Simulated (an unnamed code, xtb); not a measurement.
Molecule: N4H, net charge 1, singlet state. SMILES: N#N.N#[NH+]

Atoms: N1, N2, H3, N4, N5. Bonds: N1-N2, N4-N5. The ion is a linear proton-bound dimer, and every optimisation started with H3 midway between N2 and N4. The DFT and MP2 structures keep that symmetry; with GFN-FF the proton ends nearer N2, and N1-N2 ends longer than N4-N5.

Optimised bond lengths (Å) and angles (degrees) at several levels: GFN-FF with xtb; r2SCAN/def2-TZVP with the unnamed code; PBE0/def2-TZVP with the unnamed code; wB97X-V/def2-TZVP with the unnamed code; MP2/def2-TZVP with the unnamed code.

```json
[
 {"coordinate": "N1-N2", "GFN-FF": "1.218", "r2SCAN/def2-TZVP": "…", "PBE0/def2-TZVP": "1.086", "wB97X-V/def2-TZVP": "1.087", "MP2/def2-TZVP": "1.110"}
]
```

Some entries are withheld; supply them.


- N1-N2, r2SCAN/def2-TZVP: 1.091
